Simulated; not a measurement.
Reactions of CH5FSSi (`F[SiH2]CS`).

Gas-phase electronic energies from the program, PBE0-D4/def2-TZVP geometries. CBS: MP2 limit from def2 TZ/QZ plus the TZ coupled-cluster correction, frozen cores. This one scheme is used for every species. Elements past krypton have def2 core potentials. For Sb outer-core shells are correlated without core-valence functions, which leaves a few kJ/mol of doubt a bond. Each species was taken in one conformer, which may not be the lowest. Close contacts that the SMILES don't draw, and that count in the energies: S···Al 2.54 Å in `[AlH2][O]CS`.

Problem. Order these by ΔE at CCSD(T)/CBS, lowest first. (Estimate.)
A. `F[SiH2]CS` + `[SbH3]` → `SC[SiH2][SbH2]` + H–F
B. `F[SiH2]CS` + `F[SiH3]` → `F[SiH2][SiH2]F` + CH₃SH
C. `F[SiH2]CS` + `O[SiH2][SiH3]` → `O[SiH2][SiH2][SiH2]F` + CH₃SH
D. `F[SiH2]CS` + `C=C` → `C=CC[SiH2]F` + H₂S
E. `F[SiH2]CS` + `[SiH3]S` → `[SiH3]SCS` + `F[SiH3]`
F. `F[SiH2]CS` + `N=CF` → `F/C=N/[SiH2]F` + CH₃SH
G. `F[SiH2]CS` + `N[Si](O)(O)F` → `O[Si](O)(F)N[SiH2]F` + CH₃SH
H. `F[SiH2]CS` + `[OH][AlH2]` → `[AlH2][O]CS` + `F[SiH3]`

Solution. G (-75.7 kJ/mol), F (-63.1 kJ/mol), D (-25.0 kJ/mol), C (+1.8 kJ/mol), B (+23.4 kJ/mol), E (+53.1 kJ/mol), H (+71.8 kJ/mol), A (+92.2 kJ/mol).

Largest T1 diagnostic: 0.014, for `[SbH3]`.

Wall-clock times of runs on species here: PBE0-D4/def2-TZVP vibrational analysis (16 runs), 1.2 s to 3.9 min each. They ran on 2 to 4 threads of various AMD EPYC, Arm Neoverse and Intel Xeon processors (where recorded), plus one NVIDIA H100 GPU for one of the runs. Some shared hosts and GPUs; development build.
